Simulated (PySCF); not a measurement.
Two species compared at the same levels of theory.

First species: [InBr4]- (charge -1).
SMILES: `[Br][In-]([Br])([Br])[Br]`

Second species: Hf(C5H4COOH)Cl3, C6H5Cl3HfO2 (singlet state).
Cartesian coordinates in Å at the PBE0-D3(BJ)/def2-SVP level; atoms count from 1:
```xyz
17
C6H5Cl3HfO2 angstrom
Hf    -0.5492    0.0365   -1.5254
C      0.3036   -0.2618    0.7869
C      1.0545   -1.4981    1.0951
O      0.5766   -2.4611    1.6309
O      2.3294   -1.4193    0.6975
C     -1.1079   -0.1377    0.9146
C     -1.4599    1.1692    0.5274
C     -0.2696    1.8618    0.1678
C      0.8214    0.9831    0.3369
H      2.7464   -2.2673    0.9141
H     -1.7735   -0.9392    1.2330
H     -2.4692    1.5762    0.4865
H     -0.2148    2.8896   -0.1919
H      1.8698    1.1969    0.1390
Cl     1.3657    0.4639   -2.8221
Cl    -2.3487    1.0851   -2.6181
Cl    -0.9032   -2.2785   -1.7118
```

Levels: B3LYP/def2-SVPD for HOMO energy, LUMO energy, HOMO–LUMO gap and static isotropic polarisability; TDDFT B3LYP/def2-SVPD for lowest singlet excitation; TDA B3LYP/def2-SVPD for lowest triplet excitation (Tamm–Dancoff). Geometries: PBE0-D3(BJ)/def2-SVP. All species are isolated and taken at one optimised geometry (atoms past krypton carry core potentials, spin–orbit coupling is left out); the electronic structure was computed with PySCF and density fitting.

```json
{"property": "HOMO energy", "column X": "-4.08 eV", "column Y": "-8.04 eV"}
{"property": "LUMO energy", "column X": "1.17 eV", "column Y": "-2.55 eV"}
{"property": "HOMO–LUMO gap", "column X": "5.25 eV", "column Y": "5.49 eV"}
{"property": "lowest singlet excitation", "column X": "4.36 eV", "column Y": "4.59 eV"}
{"property": "lowest triplet excitation (Tamm–Dancoff)", "column X": "4.15 eV", "column Y": "4.11 eV"}
{"property": "static isotropic polarisability", "column X": "145.1 au", "column Y": "149.9 au"}
```

Q: Which column belongs to which species?

A: Column X is the first species and column Y the second. The first has 5 atoms and 190 electrons, the second 17 and 180; their charges are -1 and 0, their HOMO energies -4.08 eV and -8.04 eV.

Q: How does each property change from the first species to the second?

A: HOMO energy -3.96 eV; LUMO energy -3.72 eV; HOMO–LUMO gap +0.24 eV; lowest singlet excitation +0.23 eV; lowest triplet excitation (Tamm–Dancoff) -0.04 eV; static isotropic polarisability +4.8 au.

On the first: The principal polarisabilities are 143.9, 144.6 and 146.9 au; their mean is the isotropic value. The polarisability is 21.51 Å³ as a volume (1 au = 0.148185 Å³). Atoms past krypton carry effective core potentials; spin–orbit coupling is left out. The geometry's basis has no diffuse functions, a weakness for an anion.

On the second: The polarisability is 22.21 Å³ as a volume (1 au = 0.148185 Å³). The vertical singlet–triplet gap S1 − T1 is 0.48 eV (TDDFT singlet less Tamm–Dancoff triplet). Atoms past krypton carry effective core potentials; spin–orbit coupling is left out.

Run times: of two timed runs behind this (TDDFT B3LYP/def2-SVPD; inputs of 5 to 17 atoms), the shorter took 85 s of wall time and the longer 6.1 min, on one thread of Arm Neoverse V1 or Intel Xeon at 2.5 GHz. The hosts were shared with other jobs, which can slow a run.
